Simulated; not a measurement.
Reaction (substitution at a C–C bond): `CCCC(=O)CC` + H–F → `CCF` + `CCC(C)=O`

Calculated with an electronic-structure code (gas phase, PBE0-D4/def2-TZVP geometries, no zero-point term in ΔE). CCSD(T)/CBS is the MP2 limit (def2-TZVPP, def2-QZVPP) plus CCSD(T) − MP2 in def2-TZVPP, frozen cores. This one scheme is used for every species. DFT in def2-TZVPP. One conformer a species, not always the lowest.

`CCCC(=O)CC`:

Cartesian coordinates in Å:
```
C -0.812 2.547 -0.077
C -0.322 1.575 -1.138
C -0.296 0.137 -0.654
C 0.784 -0.151 0.366
O 1.720 0.593 0.526
C 0.645 -1.419 1.178
C 0.397 -2.674 0.350
H -0.159 2.533 0.797
H -0.834 3.570 -0.459
H -1.825 2.295 0.251
H -0.964 1.638 -2.022
H 0.686 1.856 -1.455
H -0.115 -0.548 -1.493
H -1.267 -0.163 -0.241
H -0.195 -1.265 1.867
H 1.548 -1.516 1.782
H 0.342 -3.551 0.997
H -0.540 -2.617 -0.208
H 1.206 -2.839 -0.365
```

H–F:

```xyz
2

F     0.264    0.115   -0.359
H    -0.264   -0.115    0.359
```

`CCF`:

Cartesian coordinates in Å:
```
C 0.765 0.004 -0.083
C -0.736 0.016 0.011
F -1.136 -0.339 1.289
H 1.077 0.285 -1.092
H 1.158 -0.991 0.134
H 1.203 0.713 0.622
H -1.188 -0.698 -0.684
H -1.143 1.011 -0.195
```

`CCC(C)=O`:

Cartesian coordinates in Å:
```
C 1.347 -1.349 -0.179
C -0.019 -0.696 -0.156
C 0.013 0.774 0.191
C -1.314 1.485 0.205
O 1.044 1.349 0.442
H 1.997 -0.867 -0.910
H 1.836 -1.262 0.792
H 1.266 -2.407 -0.432
H -0.685 -1.189 0.563
H -0.527 -0.797 -1.123
H -2.004 0.993 0.896
H -1.178 2.525 0.498
H -1.774 1.441 -0.786
```

| species | r2SCANh-D4 energy (Eh) |
| --- | --- |
| `CCCC(=O)CC` | -311.01765 |
| H–F | -100.44149 |
| `CCF` | -179.03490 |
| `CCC(C)=O` | -232.41517 |

Question: Work out ΔE.

Answer: ΔE = (-179.03490) + (-232.41517) − (-311.01765) − (-100.44149) = 0.00907 Eh = +0.25 eV. CCSD(T)/CBS gives +0.40 eV.

Largest T1 diagnostic among the species: 0.013.

From BLYP to BHLYP (50 % exact exchange), in def2-TZVPP and without D4, ΔE moves by +0.10 eV. Leaving LDA and LC-ωPBE aside and taking each functional with its dispersion term where it has one, the values, not all of them listed here, spread over 0.16 eV, from BLYP-D4 to PBE-QIDH. LDA lies +0.14 eV from PBE without D4. In def2-TZVPP, CCSD(T) changes the Hartree–Fock value by +0.34 eV (the triples alone add +0.04 eV) and MP2 changes it by +0.44 eV.

Wall times of runs on species here (2 to 19 atoms): CCSD(T)/def2-QZVPP single point, 0.75 s on 2 threads; r2SCANh-D4/def2-TZVPP single point (4 runs), 0.45 to 4 s each on 2 to 4 threads, plus one NVIDIA H100 GPU for one of the runs; MP2/def2-QZVPP single point (3 runs), 4.3 to 26 s each on 2 to 4 threads, plus one NVIDIA H100 GPU for one of the runs; PBE0-D4/def2-TZVP vibrational analysis (3 runs), 1.2 s to 2.9 min each on 2 to 4 threads. They ran on AMD EPYC 7R13 or Intel Xeon at 2.8 GHz (where recorded). Some hosts and some GPUs were shared, so the times are rough. The program was a development build.
